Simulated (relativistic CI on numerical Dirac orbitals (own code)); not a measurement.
Method of calculation: Dirac-Coulomb-Breit CI, orbitals from a KLI potential per configuration, model QED (radiative potential, 1s self-energy scaled to tabulated hydrogen-like ionisation energies), unscaled Slater integrals (own radial code, finite nucleus).

The strongest absorption lines from the ground level of an ion, among the configurations computed and to levels below about 5750 eV (vacuum wavelength in nm, gf): 0.26385 (0.39), 0.31560 (1.3), 0.32072 (0.097), 0.33867 (5.2), 0.35347 (3.3), 0.38268 (0.41), 0.41440 (0.27), 0.43167 (0.19).

Question: Which ion is it?
A. Th⁶⁴⁺
B. Hg⁵²⁺
C. Th⁶²⁺
D. At⁵⁷⁺

Answer: C. Th⁶²⁺ has 28 electrons and the ground level 3s²3p⁶3d¹⁰ ¹S0; the strongest line goes to 3s²3p⁶3d⁹4f ¹P°1. The pattern of lines fixes the number of electrons, and along that sequence the line energies rise steadily with the charge (about as its square where n changes within one kind of shell, about linearly where n is kept but much faster in heavy ions where fine structure, which grows about as Z⁴, sets the gap, and irregularly where shells cross), which fixes Z. Configurations outside the model, such as inner-shell arrays, can give stronger lines. At this charge energies of transitions that change n are usually good to better than 1 %, and those within a shell (Δn = 0) to a few per cent.

LS names give the leading component of a level, which can be under half, so a name can repeat, a term be missing and a line seem to break the LS rules.

The run behind this took 1.2 s of wall time on one thread (processor not recorded).
